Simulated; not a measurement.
An input meant for cis-HfMe2(moe)2 (C8H20HfO4) (charge 0, singlet).

```yaml
crystal:
  periodic: [false, false, false]
  atoms:
    - {symbol: Hf, position_ang: [-0.106349, -0.646797, 0.944932]}
    - {symbol: C, position_ang: [-0.068524, -0.764398, 3.175922]}
    - {symbol: H, position_ang: [0.849917, -1.264805, 3.539003]}
    - {symbol: H, position_ang: [-0.928942, -1.331785, 3.577964]}
    - {symbol: H, position_ang: [-0.094484, 0.236683, 3.650742]}
    - {symbol: C, position_ang: [2.095058, -0.045127, 0.712189]}
    - {symbol: H, position_ang: [2.451986, 0.478672, -0.194365]}
    - {symbol: H, position_ang: [2.655222, -1.003216, 0.749885]}
    - {symbol: H, position_ang: [2.469592, 0.536835, 1.578450]}
    - {symbol: O, position_ang: [-2.024165, -0.116940, 0.634243]}
    - {symbol: C, position_ang: [-2.603285, 1.135974, 0.552857]}
    - {symbol: C, position_ang: [-1.603581, 2.090116, -0.080339]}
    - {symbol: O, position_ang: [-0.322932, 1.731411, 0.468220]}
    - {symbol: C, position_ang: [0.656208, 2.750412, 0.313991]}
    - {symbol: H, position_ang: [-2.877073, 1.513301, 1.561626]}
    - {symbol: H, position_ang: [-3.532924, 1.132067, -0.052878]}
    - {symbol: H, position_ang: [-1.820861, 3.147711, 0.153586]}
    - {symbol: H, position_ang: [-1.559067, 1.971669, -1.181171]}
    - {symbol: H, position_ang: [0.838800, 2.960435, -0.756054]}
    - {symbol: H, position_ang: [0.315222, 3.675437, 0.809209]}
    - {symbol: H, position_ang: [1.581298, 2.394111, 0.777739]}
    - {symbol: O, position_ang: [-0.078116, -2.561608, 0.448801]}
    - {symbol: C, position_ang: [-0.299647, -3.127432, -0.801560]}
    - {symbol: C, position_ang: [0.422197, -2.300166, -1.852013]}
    - {symbol: O, position_ang: [0.086663, -0.937611, -1.583978]}
    - {symbol: C, position_ang: [0.680044, -0.024398, -2.481380]}
    - {symbol: H, position_ang: [-1.383930, -3.153604, -1.037556]}
    - {symbol: H, position_ang: [0.073159, -4.169819, -0.847382]}
    - {symbol: H, position_ang: [0.112865, -2.571706, -2.880069]}
    - {symbol: H, position_ang: [1.520593, -2.420797, -1.764013]}
    - {symbol: H, position_ang: [1.780332, -0.129490, -2.490263]}
    - {symbol: H, position_ang: [0.292314, -0.172606, -3.506013]}
    - {symbol: H, position_ang: [0.422441, 0.987503, -2.140323]}
basis:
  gaussian: {orbitals: cc-pVTZ-rifit}
hamiltonian: {xc: {name: PBEsol}, dispersion: d4}
scf: {omitted_lower_state_checks: [starts]}
output: {forces: true}
```

```sh
$ dft run in.yaml --threads 4 --pin off --events-out ev --progress --plain --max-ram 6963MiB
```

Shortened log:

```
Functional definition: PBEsol
Error: [file] the basis set cc-pVTZ-RIFIT has no functions for Hf
```

In this input the basis set is misnamed or doesn't suit the job. The program refused the input.

Timing: the run behind this (33 atoms in its input) lasted 0.05 s of wall time on 4 threads of Arm Neoverse V1. The host was shared with other jobs. The program was a development build.
